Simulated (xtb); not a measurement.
xtb input (GFN2-xTB):

```bash
xtb mol.xyz --gfn 2 --sp --chrg 0 --uhf 0
```
mol.xyz:
```
2

Sn    -0.00000000    -0.00000000    -0.53882161
S      0.00000000     0.00000000     1.68381755
```

Output:

```
           -------------------------------------------------
          |                Calculation Setup                |
           -------------------------------------------------

           -------------------------------------------------
          |                 G F N 2 - x T B                 |
           -------------------------------------------------

        Reference                      10.1021/acs.jctc.8b01176
      * Hamiltonian:
        H0-scaling (s, p, d)           1.850000    2.230000    2.230000
        zeta-weighting                 0.500000
      * Dispersion:
        s8                             2.700000
        a1                             0.520000
        a2                             5.000000
        s9                             5.000000
      * Repulsion:
        kExp                           1.500000    1.000000
        rExp                           1.000000
      * Coulomb:
        alpha                          2.000000
        third order                    shell-resolved
        anisotropic                    true
        a3                             3.000000
        a5                             4.000000
        cn-shift                       1.200000
        cn-exp                         4.000000
        max-rad                        5.000000

          ...................................................
          :                      SETUP                      :
          :.................................................:
          :  # basis functions                  20          :
          :  # atomic orbitals                  18          :
          :  # shells                            6          :
          :  # electrons                        10          :
          :  max. iterations                   250          :
          :  Hamiltonian                  GFN2-xTB          :
          :  restarted?                      false          :
          :  GBSA solvation                  false          :
          :  PC potential                    false          :
          :  electronic temp.          300.0000000     K    :
          :  accuracy                    1.0000000          :
          :  -> integral cutoff          0.2500000E+02      :
          :  -> integral neglect         0.1000000E-07      :
          :  -> SCF convergence          0.1000000E-05 Eh   :
          :  -> wf. convergence          0.1000000E-03 e    :
          :  Broyden damping             0.4000000          :
          :  net charge                          0          :
          :  unpaired electrons                  0          :
          ...................................................

 iter      E             dE          RMSdq      gap      omega  full diag
   1     -4.9689756 -0.496898E+01  0.547E+01    1.97       0.0  T
   2     -4.9145836  0.543921E-01  0.298E+01    5.99       1.0  T
   3     -5.4163457 -0.501762E+00  0.355E+01    2.67       1.0  T
   4     -5.1553962  0.260950E+00  0.214E+01    4.62       1.0  T
   5     -5.4040693 -0.248673E+00  0.507E+00    3.27       1.0  T
   6     -5.4235597 -0.194905E-01  0.950E-01    2.88       1.0  T
   7     -5.4231560  0.403777E-03  0.953E-01    2.93       1.0  T
   8     -5.4234932 -0.337268E-03  0.409E-01    2.85       1.0  T
   9     -5.4235706 -0.774038E-04  0.149E-01    2.87       1.0  T
  10     -5.4235768 -0.613634E-05  0.310E-02    2.87       2.3  T
  11     -5.4235769 -0.182402E-06  0.826E-03    2.87       8.6  T
  12     -5.4235769 -0.618350E-09  0.178E-03    2.87      39.8  T
  13     -5.4235769 -0.138096E-08  0.323E-04    2.87     218.6  T
  14     -5.4235769 -0.155102E-09  0.114E-04    2.87     617.8  T

   *** convergence criteria satisfied after 14 iterations ***

         #    Occupation            Energy/Eh            Energy/eV
      -------------------------------------------------------------
         1        2.0000           -0.8218547             -22.3638
         2        2.0000           -0.6619040             -18.0113
         3        2.0000           -0.3894168             -10.5966
         4        2.0000           -0.3752856             -10.2120
         5        2.0000           -0.3752856             -10.2120 (HOMO)
         6                         -0.2697199              -7.3395 (LUMO)
         7                         -0.2697199              -7.3395
         8                         -0.1538601              -4.1867
         9                         -0.1439228              -3.9163
        10                         -0.1439228              -3.9163
       ...                                ...                  ...
        18                          0.4734149              12.8823
      -------------------------------------------------------------
                  HL-Gap            0.1055657 Eh            2.8726 eV
             Fermi-level           -0.3225028 Eh           -8.7757 eV

 SCC (total)                   0 d,  0 h,  0 min,  0.005 sec
 SCC setup                      ...        0 min,  0.000 sec (  3.513%)
 Dispersion                     ...        0 min,  0.000 sec (  1.233%)
 classical contributions        ...        0 min,  0.000 sec (  0.629%)
 integral evaluation            ...        0 min,  0.001 sec ( 15.859%)
 iterations                     ...        0 min,  0.003 sec ( 59.571%)
 molecular gradient             ...        0 min,  0.001 sec ( 16.082%)
 printout                       ...        0 min,  0.000 sec (  2.687%)

         :::::::::::::::::::::::::::::::::::::::::::::::::::::
         ::                     SUMMARY                     ::
         :::::::::::::::::::::::::::::::::::::::::::::::::::::
         :: total energy              -5.412168834704 Eh    ::
         :: gradient norm              0.006280638125 Eh/a0 ::
         :: HOMO-LUMO gap              2.872589950366 eV    ::
         ::.................................................::
         :: SCC energy                -5.423576945681 Eh    ::
         :: -> isotropic ES            0.000733057605 Eh    ::
         :: -> anisotropic ES          0.006699090724 Eh    ::
         :: -> anisotropic XC         -0.003178826764 Eh    ::
         :: -> dispersion             -0.001127420936 Eh    ::
         :: repulsion energy           0.011408110977 Eh    ::
         :: add. restraining           0.000000000000 Eh    ::
         :: total charge              -0.000000000000 e     ::
         :::::::::::::::::::::::::::::::::::::::::::::::::::::

           -------------------------------------------------
          |                Property Printout                |
           -------------------------------------------------

    * Orbital Energies and Occupations

         #    Occupation            Energy/Eh            Energy/eV
      -------------------------------------------------------------
         1        2.0000           -0.8218547             -22.3638
         2        2.0000           -0.6619040             -18.0113
         3        2.0000           -0.3894168             -10.5966
         4        2.0000           -0.3752856             -10.2120
         5        2.0000           -0.3752856             -10.2120 (HOMO)
         6                         -0.2697199              -7.3395 (LUMO)
         7                         -0.2697199              -7.3395
         8                         -0.1538601              -4.1867
         9                         -0.1439228              -3.9163
        10                         -0.1439228              -3.9163
        11                         -0.0783911              -2.1331
        12                         -0.0783911              -2.1331
        13                          0.0432463               1.1768
        14                          0.0432463               1.1768
Note: The following floating-point exceptions are signalling: IEEE_DENORMAL
normal termination of xtb
        15                          0.0568185               1.5461
        16                          0.0699747               1.9041
       ...                                ...                  ...
        18                          0.4734149              12.8823
      -------------------------------------------------------------
                  HL-Gap            0.1055657 Eh            2.8726 eV
             Fermi-level           -0.3225028 Eh           -8.7757 eV

     #   Z          covCN         q      C6AA      α(0)
     1  50 Sn       0.890     0.307   500.055    49.092
     2  16 S        0.890    -0.307   152.318    20.875

 Mol. C6AA /au·bohr⁶  :       1191.241257
 Mol. C8AA /au·bohr⁸  :     112480.114105
 Mol. α(0) /au        :         69.966783

Wiberg/Mayer (AO) data.
largest (>0.10) Wiberg bond orders for each atom

 ---------------------------------------------------------------------------
     #   Z sym  total        # sym  WBO       # sym  WBO       # sym  WBO
 ---------------------------------------------------------------------------
     1  50 Sn   2.420 --     2 S    2.420
     2  16 S    2.420 --     1 Sn   2.420
 ---------------------------------------------------------------------------

Topologies differ in total number of bonds
Writing topology from bond orders to xtbtopo.mol

molecular dipole:
                 x           y           z       tot (Debye)
 q only:        0.000       0.000      -1.291
   full:       -0.000      -0.000      -3.006       7.640
molecular quadrupole (traceless):
                xx          xy          yy          xz          yz          zz
 q only:        1.396       0.000       1.396       0.000       0.000      -2.792
  q+dip:        1.359       0.000       1.359      -0.000       0.000      -2.718
   full:        4.348       0.000       4.348      -0.000       0.000      -8.696

           -------------------------------------------------
          | TOTAL ENERGY               -5.412168834704 Eh   |
          | GRADIENT NORM               0.006280638125 Eh/α |
          | HOMO-LUMO GAP               2.872589950366 eV   |
           -------------------------------------------------

------------------------------------------------------------------------
------------------------------------------------------------------------
 total:
 SCF:
```
